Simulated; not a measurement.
Born–Oppenheimer molecular dynamics of BrClF$_{2}$H$_{2}$Si (7 atoms, charge 0, multiplicity 1). It starts at the highest image of a converged band, a first-order saddle point between two minima.

Theory: UKS PBE0-D4/def2-SVP.

```json
{
 "ensemble": "NVE (velocity Verlet)",
 "time step": "0.5 fs",
 "steps asked": "200",
 "starting velocities drawn for": "300 K",
 "seed": "3994"
}
```

Frames 2.5 fs apart, positions in Å, forces in eV/Å.

Velocities at 5 fs (Å/ps):

```
Si 0.71 0.47 -2.07
Cl -0.61 2.27 2.97
F -0.12 -0.30 -3.44
F 0.21 2.18 4.66
H -20.80 -8.37 -12.15
H 0.09 16.88 5.33
Br 0.26 -1.73 -0.80
```

```xyz
7
Properties=species:S:1:pos:R:3:forces:R:3 time_fs=5 energy_less_start_eV=0.057 T=212
Si -0.405 -0.092 -0.499 -0.09 -0.39 -0.51
Cl 1.444 -1.026 0.686 -0.18 0.34 -0.07
F -0.561 -1.592 -1.116 -0.02 0.23 0.20
F -1.971 0.162 -0.142 0.32 -0.12 -0.01
H 0.083 0.693 -1.674 0.03 -0.04 0.56
H 1.260 0.355 1.393 -0.23 -0.20 -0.25
Br 0.070 1.588 1.292 0.18 0.19 0.07
7
Properties=species:S:1:pos:R:3:forces:R:3 time_fs=7.5 energy_less_start_eV=0.080 T=177
Si -0.404 -0.091 -0.504 -0.35 -0.76 -0.24
Cl 1.443 -1.020 0.693 -0.24 0.29 -0.20
F -0.561 -1.592 -1.125 -0.03 0.28 0.26
F -1.970 0.168 -0.131 0.45 -0.18 -0.03
H 0.034 0.673 -1.689 0.23 0.22 0.33
H 1.253 0.392 1.399 -0.24 -0.18 -0.22
Br 0.071 1.584 1.290 0.18 0.34 0.10
7
Properties=species:S:1:pos:R:3:forces:R:3 time_fs=10 energy_less_start_eV=0.095 T=154
Si -0.403 -0.092 -0.510 -0.56 -1.06 0.15
Cl 1.441 -1.014 0.700 -0.29 0.17 -0.35
F -0.562 -1.592 -1.132 -0.04 0.27 0.26
F -1.967 0.172 -0.119 0.53 -0.24 -0.07
H -0.002 0.666 -1.684 0.41 0.47 -0.01
H 1.232 0.417 1.393 -0.15 -0.15 -0.11
Br 0.072 1.580 1.288 0.09 0.54 0.13
7
Properties=species:S:1:pos:R:3:forces:R:3 time_fs=12.5 energy_less_start_eV=0.094 T=155
Si -0.403 -0.095 -0.516 -0.54 -1.00 0.27
Cl 1.438 -1.007 0.707 -0.32 0.00 -0.51
F -0.562 -1.590 -1.139 -0.06 0.22 0.20
F -1.963 0.176 -0.108 0.54 -0.30 -0.11
H -0.014 0.685 -1.679 0.42 0.43 -0.03
H 1.203 0.433 1.380 0.02 -0.14 0.02
Br 0.073 1.576 1.287 -0.06 0.80 0.17
7
Properties=species:S:1:pos:R:3:forces:R:3 time_fs=15 energy_less_start_eV=0.085 T=169
Si -0.405 -0.101 -0.522 -0.29 -0.56 0.09
Cl 1.435 -1.000 0.712 -0.34 -0.20 -0.64
F -0.563 -1.588 -1.145 -0.08 0.12 0.08
F -1.957 0.179 -0.097 0.48 -0.36 -0.16
H -0.002 0.729 -1.673 0.26 0.08 0.27
H 1.174 0.440 1.368 0.19 -0.14 0.14
Br 0.074 1.573 1.285 -0.22 1.05 0.22
7
Properties=species:S:1:pos:R:3:forces:R:3 time_fs=17.5 energy_less_start_eV=0.086 T=167
Si -0.407 -0.107 -0.527 0.03 -0.03 0.04
Cl 1.431 -0.994 0.717 -0.33 -0.38 -0.73
F -0.564 -1.586 -1.151 -0.11 -0.03 -0.06
F -1.950 0.181 -0.086 0.36 -0.41 -0.22
H 0.026 0.776 -1.653 0.08 -0.27 0.46
H 1.157 0.440 1.364 0.27 -0.11 0.21
Br 0.074 1.571 1.284 -0.32 1.24 0.30
7
Properties=species:S:1:pos:R:3:forces:R:3 time_fs=20 energy_less_start_eV=0.083 T=171
Si -0.409 -0.114 -0.532 0.27 0.29 0.34
Cl 1.427 -0.988 0.720 -0.29 -0.53 -0.76
F -0.565 -1.583 -1.157 -0.13 -0.20 -0.21
F -1.941 0.181 -0.077 0.21 -0.44 -0.27
H 0.059 0.809 -1.606 0.01 -0.37 0.30
H 1.155 0.433 1.372 0.23 -0.03 0.21
Br 0.075 1.570 1.282 -0.30 1.30 0.39
7
Properties=species:S:1:pos:R:3:forces:R:3 time_fs=22.5 energy_less_start_eV=0.083 T=171
Si -0.410 -0.120 -0.536 0.40 0.30 0.87
Cl 1.422 -0.983 0.722 -0.24 -0.64 -0.75
F -0.567 -1.582 -1.163 -0.14 -0.34 -0.32
F -1.932 0.180 -0.068 0.03 -0.46 -0.31
H 0.093 0.821 -1.543 0.07 -0.19 -0.14
H 1.167 0.425 1.392 0.08 0.07 0.14
Br 0.075 1.570 1.281 -0.19 1.26 0.50
7
Properties=species:S:1:pos:R:3:forces:R:3 time_fs=25 energy_less_start_eV=0.101 T=144
Si -0.410 -0.125 -0.538 0.53 0.17 1.29
Cl 1.417 -0.979 0.722 -0.21 -0.69 -0.70
F -0.569 -1.581 -1.171 -0.15 -0.41 -0.39
F -1.923 0.178 -0.060 -0.15 -0.45 -0.33
H 0.132 0.822 -1.488 0.13 0.02 -0.52
H 1.183 0.420 1.420 -0.10 0.16 0.03
Br 0.075 1.570 1.281 -0.06 1.20 0.62
7
Properties=species:S:1:pos:R:3:forces:R:3 time_fs=27.5 energy_less_start_eV=0.110 T=131
Si -0.410 -0.130 -0.538 0.86 0.19 1.25
Cl 1.411 -0.977 0.722 -0.20 -0.71 -0.65
F -0.572 -1.582 -1.180 -0.16 -0.38 -0.40
F -1.914 0.174 -0.053 -0.32 -0.42 -0.33
H 0.178 0.822 -1.462 0.01 -0.05 -0.51
H 1.193 0.426 1.450 -0.24 0.21 -0.08
Br 0.075 1.572 1.281 0.05 1.17 0.73
7
Properties=species:S:1:pos:R:3:forces:R:3 time_fs=30 energy_less_start_eV=0.100 T=146
Si -0.407 -0.135 -0.535 1.31 0.24 0.85
Cl 1.406 -0.975 0.720 -0.24 -0.72 -0.63
F -0.575 -1.583 -1.190 -0.17 -0.27 -0.35
F -1.907 0.169 -0.047 -0.44 -0.37 -0.31
H 0.223 0.819 -1.465 -0.25 -0.30 -0.22
H 1.190 0.444 1.476 -0.30 0.24 -0.14
Br 0.075 1.574 1.281 0.10 1.20 0.80
7
Properties=species:S:1:pos:R:3:forces:R:3 time_fs=32.5 energy_less_start_eV=0.070 T=193
Si -0.402 -0.139 -0.530 1.57 -0.02 0.47
Cl 1.399 -0.975 0.717 -0.32 -0.73 -0.66
F -0.579 -1.586 -1.201 -0.17 -0.09 -0.26
F -1.900 0.163 -0.042 -0.47 -0.32 -0.27
H 0.254 0.798 -1.481 -0.42 -0.38 0.00
H 1.169 0.475 1.493 -0.22 0.21 -0.10
Br 0.076 1.578 1.282 0.03 1.33 0.82
```

Of the whole run (100 fs, mean temperature of the second half 1691 K): The conserved energy stayed within 0.036 meV per atom of its start (net change -0.012 meV per atom), so the integration is sound. The kinetic energy rose, since the run started high on the potential surface and went downhill. It ends in pieces (BrH + ClF2HSi), so much of that is their flight and rotation, not heat. A run of 0.1 ps of so small a system gives no equilibrium averages. The orbitals were unrestricted but ended closed-shell.

Run time: 15 min on 4 threads of Arm Neoverse N1 (shared host), peak memory 0.39 GiB.
